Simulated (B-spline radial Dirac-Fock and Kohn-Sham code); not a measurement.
# Scattering functions of Bk³⁺

System: berkelium as Bk³⁺ in the configuration 1s2 2s2 2p6 3s2 3p6 3d10 4s2 4p6 4d10 4f14 5s2 5p6 5d10 5f6 6s2 6p6 6d2 (not the ground configuration).

Model: Dirac-Fock orbitals of the configuration average with a finite nucleus. Program: a radial atomic solver. f₀ is the Fourier transform of the spherical electron density, S the Waller-Hartree incoherent function, and s = sin θ/λ. The electron scattering factor follows from the Mott-Bethe formula f_e = 0.023934 Å⁻¹·(Z − f₀)/s².

```
s (Å⁻¹)      f₀       S  f_e (Å)
      0  94.000   0.000        –
   0.05  93.005   1.050   38.249
    0.1  90.249   3.665   16.159
   0.15  86.291   6.851   11.392
    0.2  81.753   9.992    9.123
   0.25  77.121  12.941    7.613
    0.3  72.689  15.733    6.465
   0.35  68.595  18.390    5.550
    0.4  64.874  20.893    4.806
   0.45  61.505  23.218    4.195
    0.5  58.445  25.370    3.691
    0.6  53.070  29.285    2.921
    0.7  48.462  32.883    2.371
    0.8  44.457  36.246    1.965
    0.9  40.962  39.380    1.656
      1  37.896  42.294    1.415
    1.1  35.183  44.982    1.223
    1.2  32.750  47.431    1.068
    1.4  28.501  51.606    0.836
    1.6  24.877  55.006    0.674
    1.8  21.815  57.935    0.555
      2  19.318  60.589    0.465
    2.5  15.247  66.447    0.313
      3  13.021  71.286    0.223
    3.5  11.332  75.033    0.167
      4   9.738  77.854    0.131
      5   7.102  81.797    0.086
      6   5.574  84.519    0.061
```

f₀ starts at the number of electrons, 94, and has fallen to half at s ≈ 0.74 Å⁻¹. The sum of ⟨r²⟩ over the electrons is 55.15 bohr². For an ion f_e diverges as s goes to zero, because of the net charge.

Values without a named source are computed, but for edge energies of neutral atoms, which are taken from tables.
